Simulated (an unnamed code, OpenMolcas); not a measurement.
**C2H8BN (SMILES BN(C)C): methods side by side**

C2H8BN has 12 atoms, charge 0, and is taken as a singlet. As SMILES, `BN(C)C`. The shape is that of a PBE0-D4/def2-TZVP optimisation.

```csv
atom,x (Å),y (Å),z (Å)
B,-0.1144,1.5706,0.0197
N,-0.0085,0.1900,0.0049
C,-0.5780,-0.6633,1.0229
C,0.6827,-0.5446,-1.0301
H,0.3890,2.2001,-0.8661
H,-0.7064,2.0970,0.9180
H,-1.3010,-1.3624,0.5868
H,-1.0835,-0.0576,1.7728
H,0.2010,-1.2575,1.5148
H,0.0024,-1.2393,-1.5365
H,1.0896,0.1470,-1.7655
H,1.5040,-1.1352,-0.6077
```

Quantity: the energy change with the C3–H8 bond stretched from 1.088 to 1.415 Å, in eV. The values are calculated.

```json
{"level": "HF/cc-pVDZ (restricted)", "kind": "Hartree–Fock", "program": "OpenMolcas", "value (eV)": "1.15"}
{"level": "SVWN5/cc-pVDZ (restricted)", "kind": "LDA", "program": "unnamed code", "value (eV)": "0.89", "CPU time (all runs)": "8.7 s"}
{"level": "revPBE/cc-pVDZ (restricted)", "kind": "GGA", "program": "OpenMolcas", "value (eV)": "0.90"}
{"level": "M06-L/cc-pVDZ (restricted)", "kind": "meta-GGA", "program": "OpenMolcas", "value (eV)": "1.01"}
{"level": "PBE0/cc-pVDZ (restricted)", "kind": "global hybrid", "program": "unnamed code", "value (eV)": "1.01", "CPU time (all runs)": "14 s"}
{"level": "B2PLYP/cc-pVDZ (restricted)", "kind": "double hybrid", "program": "unnamed code", "value (eV)": "1.00", "CPU time (all runs)": "21 s"}
{"level": "RPA@PBE0/cc-pVDZ (restricted)", "kind": "RPA", "program": "unnamed code", "value (eV)": "0.96", "CPU time (all runs)": "27 s"}
{"level": "MP2/cc-pVDZ (restricted)", "kind": "perturbation theory", "program": "OpenMolcas", "value (eV)": "1.02"}
```

The first shape isn't each level's own minimum. The values span 0.89 to 1.15 eV. Times are those of the runs behind each value, whatever else they computed, on shared processors of several kinds: orders of magnitude only.

Hardware used for the timed runs behind this: one thread of Intel Xeon Platinum 8259CL (Skylake/Cascade Lake) or Intel Xeon Platinum 8375C (Ice Lake). The hosts were shared with other jobs. The unnamed code was a development build.
